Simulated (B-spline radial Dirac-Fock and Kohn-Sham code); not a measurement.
**X-ray emission lines of Cf¹¹⁺**

System: Cf¹¹⁺, [Xe] 4f14 5d10 5f5 6s2 6p2.

Input of the calculation (task.json; shells as n, l, electrons):

```json
{"items": [{
  "Z": 98,
  "q": 11,
  "cfg": [[1, 0, 2], [2, 0, 2], [2, 1, 6], [3, 0, 2], [3, 1, 6], [3, 2, 10], [4, 0, 2], [4, 1, 6], [4, 2, 10], [4, 3, 14], [5, 0, 2], [5, 1, 6], [5, 2, 10], [5, 3, 5], [6, 0, 2], [6, 1, 2]],
  "A": 251,
  "rrms": 5.8435,
  "do": ["binding"]
}]}
```

Run with: `python xray_run.py task.json out`

Model: ΔSCF Dirac-Fock with Breit, self-energy and vacuum polarisation, finite nucleus, configuration average. Program: a radial B-spline solver. A line energy is the difference of two single-hole energies; the list is a selection of electric-dipole transitions between resolved j subshells. Correlation energy is missing from these numbers.

| line | energy (eV) | wavelength (Å) |
| --- | --- | --- |
| K-O3 | 134684.8 | 0.092055 |
| K-O2 | 134599.8 | 0.092113 |
| Kβ2' | 133639.9 | 0.092775 |
| Kβ2'' | 133306.3 | 0.093007 |
| Kβ1 | 129808.5 | 0.095513 |
| Kβ3 | 128580.2 | 0.096426 |
| Kα1 | 115029.4 | 0.10778 |
| Kα2 | 109827.5 | 0.11289 |
| Lγ4 | 25769.4 | 0.48113 |
| L1-O2 | 25684.3 | 0.48272 |
| L2-P1 | 25084.0 | 0.49428 |
| Lγ6 | 24978.9 | 0.49636 |
